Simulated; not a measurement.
Starting geometry of a relaxation: Cl3H3Si3, drawn as Cl/[SiH]=[SiH]\[SiH](Cl)Cl.

```xyz
9

Si     1.9720     0.6621     0.1295
Cl    -3.2617    -0.6495     0.6660
Cl    -1.5932     0.0013    -2.2491
Si    -1.4061    -0.7373    -0.2992
Si     0.0736     0.5034     0.8200
Cl     2.5289    -0.3379    -1.6235
H      2.9541     1.4803     0.8561
H     -0.9380    -2.1304    -0.3458
H     -0.3295     1.2080     2.0459
```
Charge 0, spin multiplicity 1.

Question: What does the optimisation end at, by PBE0/def2-TZVP, restricted as run?

Answer: After 27 energy evaluations the energy has fallen by 9.81 kcal/mol and the intended bonds are there. The end point (C1): minimum.

Final geometry:
Bond lengths (Å): Si1–Si5 2.186, Si1–Cl6 2.035, Si1–H7 1.485, Cl2–Si4 2.056, Cl3–Si4 2.050, Si4–Si5 2.324, Si4–H8 1.479, Si5–H9 1.495; angles (°): Si5–Si1–Cl6 124.5, Si5–Si1–H7 122.9, Cl6–Si1–H7 107.0, Cl2–Si4–Cl3 109.3, Cl2–Si4–Si5 108.3, Cl2–Si4–H8 105.9, Cl3–Si4–Si5 108.9, Cl3–Si4–H8 107.3, Si5–Si4–H8 116.9, Si1–Si5–Si4 111.3, Si1–Si5–H9 103.8, Si4–Si5–H9 111.0.

Another start of this set ends 9.79 kcal/mol lower at this level (Cl[Si@@H]1[SiH2][Si]1(Cl)Cl; C1). On the way the run lingered on a plateau 2.16 kcal/mol above its end. Bonds are judged by distance (1.2 times the sum of covalent radii, 1.32 for bridging hydrogen, 1.5 where pieces are held stiffly; atoms across a flat four-ring of two O, N, S or halogen bridges, and doubly bridged s-block atoms, are not joined).
